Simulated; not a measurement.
Reactions of `C[Si](C)(C)N`.

Calculated with an electronic-structure code (gas phase, PBE0-D4/def2-TZVP geometries, no zero-point term in ΔE). CBS: MP2 limit from def2 TZ/QZ plus the TZ coupled-cluster correction, frozen cores. This one scheme is used for every species. DFT in def2-TZVPP. Elements past krypton have def2 core potentials. For Ge, Sn, Te outer-core shells are correlated without core-valence functions, which leaves a few kJ/mol of doubt a bond. Scalar relativity is left out up to krypton. One conformer a species, not always the lowest.

```csv
reaction,ωB97X-V (kcal/mol),CCSD(T)/CBS(def2) (kcal/mol)
`C[Si](C)(C)N` + `C[SiH2][B](N)[AlH2]` → `C[Si](C)(N)N` + `C[SiH2][B](C)[AlH2]`,17.9,17.7
`C[Si](C)(C)N` + `[CH3][Zn][S][Si](F)(F)F` → `[CH3][Zn][S][Si](C)(C)C` + `N[Si](F)(F)F`,-3.8,-5.0
`C[Si](C)(C)N` + `[F][Al]([F])[SH]` → `C[Si](C)(C)[Al]([F])[F]` + `NS`,60.9,63.8
`C[Si](C)(C)N` + `CB[SiH2]O` → trimethylsilane + `CB(N)[SiH2]O`,-20.8,-20.7
`C[Si](C)(C)N` + `C[O][Sn]([CH3])([F])[SH]` → `C[O][Sn]([CH3])([F])[Si](C)(C)C` + `NS`,44.7,46.3
`C[Si](C)(C)N` + `CC(C)(C)[N]([GeH3])c1ccccc1` → `C[Si](C)(C)[N]([GeH3])c1ccccc1` + tert-butylamine,-5.0,-4.9
`C[Si](C)(C)N` + `OC1BC1` → `C[Si](C)(N)O` + `CC1BC1`,-39.1,-40.6
`C[Si](C)(C)N` + `[F][Sn]([F])([F])[F]` → `C[Si](C)(N)F` + `[CH3][Sn]([F])([F])[F]`,-35.5,-36.6
`C[Si](C)(C)N` + `SC[TeH]` → `C[Si](C)(N)S` + `CC[TeH]`,-19.9,-20.1
```

Largest T1 diagnostic: 0.015, for `[F][Sn]([F])([F])[F]`.

Wall-clock times of runs on species here (5 to 29 atoms): PBE0-D4/def2-TZVPP single point (27 runs), 0.65 to 7.5 s each on 2 to 11 threads, plus one NVIDIA H100 GPU for 8 of the runs; CCSD(T)/def2-TZVPP single point (25 runs), 2.4 s to 18 min each on 2 to 11 threads, plus one NVIDIA H100 GPU for 7 of the runs. They ran on various AMD EPYC, Arm Neoverse and Intel Xeon processors (where recorded). Some hosts and some GPUs were shared, and the program was a development build.
